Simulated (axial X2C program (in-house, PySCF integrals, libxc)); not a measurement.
## Which molecule has these constants?

All values come from calculations with an in-house all-electron X2C program for linear molecules (integrals from PySCF), spin-free (one-electron X2C) or two-component (2c: spin–orbit coupling with atomic mean-field Coulomb and Gaunt terms, which also bring small scalar terms), in Dyall basis sets with cores contracted in-house; open shells are unrestricted.

A two-component PBE0 calculation in a Dyall 3-zeta basis gave Re = 1.597 Å, ωe = 1817.9 cm⁻¹, De = 1.48 eV, Ω = 2.

Which molecule is it?
A. WH⁺
B. MoH⁺
C. CrH⁺
D. SgH⁺

C. The others have MoH⁺ 1.665 Å and 1942.2 cm⁻¹ (Ω = 2); SgH⁺ 1.709 Å and 2114.4 cm⁻¹ (Ω = 0); WH⁺ 1.687 Å and 2028.8 cm⁻¹ (Ω = 1).

Each entry is the lowest single determinant of a limited PBE0 search at one distance. De goes to single-determinant-based atoms at the same level (for ions the charge split of lowest energy) and is withheld (n/a) where an atom does not fit its ground term or J level. Main or longest-lived isotopes. One determinant is a doubtful description, or other states lie close, for CrH⁺, MoH⁺, SgH⁺, WH⁺; these need not be ground states, and all values refer to the states named. Some open-shell Ω = 0 determinants are out of reach, so the Ω given for CrH⁺, MoH⁺, WH⁺ need not be the lowest component. With several unpaired electrons the Ω given is that of one determinant, not necessarily of the lowest component. The functionals have no current term, which raises determinants with orbital currents.

Run times: 4 timed runs behind this (inputs of 2 atoms) took 2.7 to 16 s of wall time each, on one thread of various Arm Neoverse and Intel Xeon processors. The hosts were shared with other jobs, which can slow a run.
